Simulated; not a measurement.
Mt, 109 electrons, occupied as [Rn] 5f14 6d7 7s2 (a chosen configuration; the ground configuration is not known). All-electron calculation, scalar-relativistic Kohn-Sham, PBE, spin-polarised, spherical densities, finite nucleus; open shells are filled with parallel spins first (spin-orbit coupling, left out, can overturn this in heavy ions); Fermi nuclear charge, rms radius 6.02 fm (estimated from 0.836 A^(1/3) + 0.57 fm). Program: a radial shooting solver on a logarithmic mesh with Libxc functionals.

Normalised radial functions P(r) = r R(r), r in bohr:

```
   r/bohr * 5f down, o 7s up (the largest magnitude, 1.26, reaches the edge; | marks zero, & curves that meet)
 0.001888                             *o
 0.002216                             *o
   0.0026                             *o
 0.003027                             *o
 0.003552                             *o
 0.004135                             *o
 0.004853                             *o
 0.005695                             *o
  0.00663                             *o
  0.00778                             *o
 0.009057                             &
  0.01063                             &
  0.01247                             &
  0.01452                            o*
  0.01704                            o*
  0.01984                           o *
  0.02328                           o *
  0.02732                           o *
   0.0318                           o |*
  0.03732                            o|*
  0.04345                             o*
  0.05099                             |o*
  0.05983                             | o*
  0.06965                             | o *
  0.08174                             |  o  *
  0.09592                             | o     *
   0.1117                             |o         *
    0.131                            o|            *
   0.1526                          o  |              *
    0.179                         o   |              *
   0.2101                          o  |             *
   0.2446                            o|         *
    0.287                             | o *
   0.3341                          *  |   o
   0.3921                  *          |    o
   0.4601          *                  |   o
   0.5357    *                        o
   0.6286  *                      o   |
   0.7318   *                  o      |
   0.8588      *               o      |
    1.008          *             o    |
    1.173               *             o
    1.377                    *        |    o
    1.603                       *     |         o
    1.881                          *  |             o
    2.207                           * |              o
     2.57                            *|              o
    3.016                             *            o
    3.511                             *         o
     4.12                             *      o
    4.835                             *   o
    5.628                             * o
    6.605                             *o
    7.689                             *o
    9.023                             &
```

5f down: eigenvalue -49.741 eV, 1 radial node at r = 0.315 bohr, <r> = 0.774 bohr, 90 % of the charge inside 1.18 bohr. 7s up: eigenvalue -8.606 eV, 6 radial nodes at r = 0.0108, 0.0471, 0.122, 0.264, 0.540, 1.19 bohr, <r> = 2.66 bohr, 90 % of the charge inside 3.90 bohr.

The calculation behind this needed 0.4 s of wall time on one thread (processor not recorded).
